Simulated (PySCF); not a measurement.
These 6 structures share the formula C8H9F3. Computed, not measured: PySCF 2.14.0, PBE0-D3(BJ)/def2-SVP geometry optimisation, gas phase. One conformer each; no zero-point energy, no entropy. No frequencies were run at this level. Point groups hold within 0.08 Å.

Question: Rank from lowest to highest electronic energy at this level (kJ/mol).
A. `[CH2:1]=[CH:2][C@@H:3]1[CH2:4][C:5](=[CH2:6])[C@@H:7]1[C:8]([F:9])([F:10])[F:11]` with C1–C2–C3–C4 -126°, C2–C3–C4–C5 -138°, C3–C4–C5–C6 -161°, C4–C5–C7–C8 105°, C2–C3–C7–C5 136°
B. `[CH3:1][CH2:2]/[CH:3]=[CH:4]\[C:5]#[C:6][CH2:7][C:8]([F:9])([F:10])[F:11]` with C1–C2–C3–C4 -115°
C. `[CH2:1]=[CH:2][CH:3]([CH:4]=[CH2:5])/[CH:6]=[CH:7]/[C:8]([F:9])([F:10])[F:11]` with C1–C2–C3–C4 -119°, C2–C3–C4–C5 122°, C2–C3–C6–C7 129°
D. `[CH2:1]=[CH:2][C@@H:3]1[CH2:4][C:5](=[CH2:6])[C@H:7]1[C:8]([F:9])([F:10])[F:11]` with C1–C2–C3–C4 -127°, C2–C3–C4–C5 -136°, C3–C4–C5–C6 -159°, C4–C5–C7–C8 -135°, C2–C3–C7–C5 136°
E. `[F:1][C:2]([F:3])=[C:4]([F:5])[C@@H:6]1[CH2:7][C@H:8]2[CH2:9][CH2:10][C@@H:11]12` with C2–C4–C6–C7 -130°
F. `FC(F)(F)C1=C[C@@H]2CC[C@H]1C2`

Answer: F (0.0), D (135.6), A (141.1), C (171.5), B (172.0), E (233.8).

As drawn, the highest has a four-membered ring, which the lowest lacks. Neighbours about 10 kJ/mol apart or less (C=C[C@@H]1CC(=C)[C@H]1C(F)(F)F and C=C[C@@H]1CC(=C)[C@@H]1C(F)(F)F; C=CC(C=C)/C=C/C(F)(F)F and CC/C=C\C#CCC(F)(F)F) can change places with a better method, another conformer or zero-point energy. C=C[C@@H]1CC(=C)[C@H]1C(F)(F)F and C=C[C@@H]1CC(=C)[C@@H]1C(F)(F)F are stereoisomers, 5.5 kJ/mol apart in the conformers taken.

```json
{"SMILES": "FC(F)(F)C1=C[C@@H]2CC[C@H]1C2", "E (Eh)": "-608.71109", "E rel (kJ/mol)": "0.0", "dipole (D)": "2.77", "point group": "C1", "A, B, C (MHz)": "2216, 810.4, 783.1"}
{"SMILES": "C=C[C@@H]1CC(=C)[C@H]1C(F)(F)F", "E (Eh)": "-608.65944", "E rel (kJ/mol)": "135.6", "dipole (D)": "2.24", "point group": "C1", "A, B, C (MHz)": "1403, 973.2, 661.1"}
{"SMILES": "C=C[C@@H]1CC(=C)[C@@H]1C(F)(F)F", "E (Eh)": "-608.65736", "E rel (kJ/mol)": "141.1", "dipole (D)": "2.11", "point group": "C1", "A, B, C (MHz)": "1400, 1059, 707.9"}
{"SMILES": "C=CC(C=C)/C=C/C(F)(F)F", "E (Eh)": "-608.64575", "E rel (kJ/mol)": "171.5", "dipole (D)": "2.74", "point group": "C1", "A, B, C (MHz)": "1760, 528.7, 450.9"}
{"SMILES": "CC/C=C\\C#CCC(F)(F)F", "E (Eh)": "-608.64558", "E rel (kJ/mol)": "172.0", "dipole (D)": "1.47", "point group": "C1", "A, B, C (MHz)": "1860, 521.0, 449.0"}
{"SMILES": "FC(F)=C(F)[C@@H]1C[C@H]2CC[C@H]21", "E (Eh)": "-608.62204", "E rel (kJ/mol)": "233.8", "dipole (D)": "1.89", "point group": "C1", "A, B, C (MHz)": "2367, 624.0, 564.4"}
```

Run times: 6 timed runs behind this (PBE0-D3(BJ)/def2-SVP geometry optimisation; inputs of 20 atoms) took 58 s to 15 min of wall time each (median 5.7 min), on 1 to 2 threads of various AMD EPYC and Intel Xeon processors (where recorded). Some hosts were shared, so the times are rough.
